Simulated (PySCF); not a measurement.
No(95+) (nobelium, charge +95): LDA calculation

Configuration: [He] 2s2 2p3, high-spin 4S determinant. All numbers are calculated (PySCF 2.14, no relativity, point nucleus, in an uncontracted even-tempered set (17 s from 93 bohr⁻², ratio 2.2; 10 p from 120 bohr⁻², ratio 2.2; 5 d from 440 bohr⁻², ratio 2.4; 5 f from 660 bohr⁻², ratio 2.4; 4 g from 990 bohr⁻², ratio 2.4)).

| Item | Value |
| --- | --- |
| Total energy | -16456.25 hartree |
| One-electron energy | -16901.36 hartree |
| Hartree (Coulomb) energy | 562.55 hartree |
| Exchange-correlation energy | -117.44 hartree |
| Kinetic energy | 16455.48319 hartree |
| ⟨S²⟩ | 3.7500 |
| ⟨L²⟩ | 0.000 |
| Sum of ⟨r⟩ | 0.3018 bohr |
| Sum of ⟨r²⟩ | 0.01829 bohr² |
| Density at the nucleus (Gaussians lack the cusp) | 740000 bohr⁻³ |
| Spin density at the nucleus | -76.6 bohr⁻³ |

```
shell  electrons  mean orbital energy (hartree)  rms radius, mean of both spins (bohr)
 1s α          1                    -5001.58358                                 0.0171
 1s β          1                    -4998.54640                                 0.0171
 2s α          1                    -1194.98595                                 0.0651
 2s β          1                    -1190.65102                                 0.0651
 2p α          3                    -1182.27355                                 0.0554
```

A non-relativistic calculation at this Z misses sizeable relativistic shifts. Spin-orbit coupling, which splits the p, d and f shells strongly at this Z, is absent. Spin-orbit coupling is strong in this species (close to jj coupling), so the high-spin LS determinant is a model state, not a physical level.
